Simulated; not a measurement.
Reactions of `[CH3][AlH][SiH2]S`.

Calculated with an electronic-structure code (gas phase, PBE0-D4/def2-TZVP geometries, no zero-point term in ΔE). CCSD(T)/CBS is the MP2 limit (def2-TZVPP, def2-QZVPP) plus CCSD(T) − MP2 in def2-TZVPP, frozen cores. This one scheme is used for every species. Functionals use def2-TZVPP. Elements past krypton have def2 core potentials. For Ge, Se, Sn outer-core shells are correlated without core-valence functions, which leaves a few kJ/mol of doubt a bond. Scalar relativity is left out up to krypton. Each species was taken in one conformer, which may not be the lowest.

| reaction | CCSD/CBS(def2) (kJ/mol) | ωB97M-V (kJ/mol) | r2SCAN-D4 (kJ/mol) |
| --- | --- | --- | --- |
| `[CH3][AlH][SiH2]S` + `N=C([SiH3])[SeH]` → `[CH3][AlH][C](=N)[SeH]` + `[SiH3][SiH2]S` | -14 | -15 | -19 |
| `[CH3][AlH][SiH2]S` + `[CH3][SnH3]` → `[CH3][AlH][SiH2][SnH3]` + CH₃SH | 56 | 56 | 53 |
| `[CH3][AlH][SiH2]S` + `CCl` → `[CH3][AlH][SiH](C)S` + HCl | -65 | -66 | -66 |
| `[CH3][AlH][SiH2]S` + `O[SiH2]O` → `O[SiH2]O[SiH2]S` + `[CH3][AlH2]` | -114 | -119 | -109 |
| `[CH3][AlH][SiH2]S` + `NBO` → `[CH3][AlH][O]BN` + `[SiH3]S` | -144 | -146 | -140 |
| `[CH3][AlH][SiH2]S` + `BO` → `BO[SiH2]S` + `[CH3][AlH2]` | -87 | -90 | -80 |
| `[CH3][AlH][SiH2]S` + `CC1C=N1` → `[AlH2][SiH2]S` + `CC1(C)C=N1` | 30 | 32 | 34 |
| `[CH3][AlH][SiH2]S` + `C=C(Cl)O[SiH3]` → `[SiH3]O[SiH2]S` + `C=[C](Cl)[AlH][CH3]` | -199 | -191 | -178 |
| `[CH3][AlH][SiH2]S` + `CCBS` → `CC[BH][AlH][CH3]` + `S[SiH2]S` | 80 | 81 | 88 |
| `[CH3][AlH][SiH2]S` + `C[SiH2][GeH2][OH]` → `[OH][GeH2][SiH2]S` + `[CH3][AlH][SiH2]C` | 3 | 2 | 2 |

Give the CCSD(T)/CBS values in the same order. (Best estimate.)

Computed: -15, 55, -66, -112, -141, -84, 30, -195, 82, 2 kJ/mol.

Largest T1 diagnostic: 0.014, for `BO`.

Wall-clock times of runs on species here (2 to 15 atoms): PBE0-D4/def2-TZVPP single point (30 runs), 0.2 to 11 s each; PBE0-D4/def2-TZVP vibrational analysis (19 runs), 1.5 s to 5.7 min each. They ran on 2 to 4 threads of various AMD EPYC, Arm Neoverse and Intel Xeon processors (where recorded). Some hosts were shared, and the program was a development build.
